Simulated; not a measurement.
Reaction (ligand exchange at the Si–C bond): `CC(C)(C)C[SiH3]` + `N[SiH](N)Cl` → `N[SiH](Cl)N[SiH3]` + `CC(C)(C)C`

Isolated molecules relaxed with PBE0-D4/def2-TZVP; ΔE leaves out vibrations. CBS: MP2 limit from def2 TZ/QZ plus the TZ coupled-cluster correction, frozen cores. Each species was taken in one conformer, which may not be the lowest.

`CC(C)(C)C[SiH3]`:

Cartesian coordinates in Å:
```
C -1.433 0.472 1.309
C -0.450 0.253 0.161
C -1.204 -0.325 -1.033
C 0.167 1.595 -0.226
C 0.640 -0.724 0.634
Si 2.019 -1.209 -0.550
H -1.900 -0.470 1.611
H -2.229 1.163 1.017
H -0.928 0.891 2.184
H -0.549 -0.461 -1.898
H -2.017 0.342 -1.334
H -1.641 -1.298 -0.790
H 0.848 1.497 -1.074
H 0.731 2.023 0.607
H -0.612 2.309 -0.506
H 0.168 -1.659 0.961
H 1.128 -0.314 1.527
H 2.829 -0.040 -0.986
H 2.927 -2.156 0.154
H 1.506 -1.891 -1.769
```

`N[SiH](N)Cl`:

```xyz
9

N    -1.141    0.773    0.451
Si    0.407    0.312   -0.075
N     0.478   -1.384   -0.061
Cl    0.599    1.236   -1.921
H    -1.544    1.653    0.177
H    -1.520    0.422    1.315
H     1.587    0.772    0.692
H     1.369   -1.854   -0.061
H    -0.235   -1.930   -0.517
```

`N[SiH](Cl)N[SiH3]`:

Cartesian coordinates in Å:
```
N 1.756 -0.188 -1.526
Si 0.744 -0.782 -0.299
Cl -0.871 -1.922 -0.922
N 0.025 0.526 0.528
Si -1.593 0.712 1.125
H 1.409 0.463 -2.212
H 2.482 -0.776 -1.906
H 1.575 -1.698 0.513
H 0.654 1.286 0.746
H -2.584 0.898 0.034
H -2.013 -0.452 1.945
H -1.584 1.933 1.974
```

`CC(C)(C)C`:

```xyz
17

C    -0.222   -0.230    1.492
C     0.000    0.000    0.000
C     0.636   -1.243   -0.617
C     0.926    1.197   -0.198
C    -1.340    0.276   -0.677
H    -0.883   -1.085    1.664
H     0.724   -0.429    2.004
H    -0.679    0.646    1.961
H     0.808   -1.105   -1.688
H    -0.008   -2.117   -0.490
H     1.599   -1.465   -0.149
H     1.102    1.386   -1.261
H     1.896    1.026    0.277
H     0.495    2.103    0.236
H    -1.210    0.444   -1.750
H    -1.819    1.163   -0.254
H    -2.025   -0.568   -0.550
```

```tsv
species	HF/def2-QZVPP energy (Eh)
`CC(C)(C)C[SiH3]`	-486.52629
`N[SiH](N)Cl`	-860.47791
`N[SiH](Cl)N[SiH3]`	-1150.61776
`CC(C)(C)C`	-196.41780
```

Question: Work out ΔE.

Answer: ΔE = (-1150.61776) + (-196.41780) − (-486.52629) − (-860.47791) = -0.03136 Eh = -19.7 kcal/mol. CCSD(T)/CBS gives -15.9 kcal/mol.

Largest T1 diagnostic among the species: 0.010.

From PBE to PBE0 (25 % exact exchange), in def2-TZVPP and without D4, ΔE moves by −0.8 kcal/mol. In def2-TZVPP, CCSD(T) changes the Hartree–Fock value by +3.4 kcal/mol (the triples alone add +0.4 kcal/mol) and MP2 changes it by +3.1 kcal/mol.

Wall times of runs on species here (9 to 20 atoms): PBE0-D4/def2-TZVPP single point (4 runs), 4 to 15 s each on 2 to 4 threads, plus one NVIDIA H100 GPU for 2 of the runs; PBE0-D4/def2-TZVP relaxation (4 runs), 15 to 90 s each on 2 to 4 threads, plus one NVIDIA H100 GPU for 2 of the runs; MP2/def2-QZVPP single point (4 runs), 12 to 45 s each on 2 to 4 threads, plus one NVIDIA H100 GPU for 2 of the runs; CCSD(T)/def2-TZVPP single point (4 runs), 20 s to 3.3 min each on 2 to 4 threads, plus one NVIDIA H100 GPU for 2 of the runs; PBE0-D4/def2-TZVP vibrational analysis, 2.4 min on 2 threads. They ran on AMD EPYC 7R13 or AMD EPYC 7R43 (where recorded). Some hosts and some GPUs were shared with other jobs. The program was a development build.
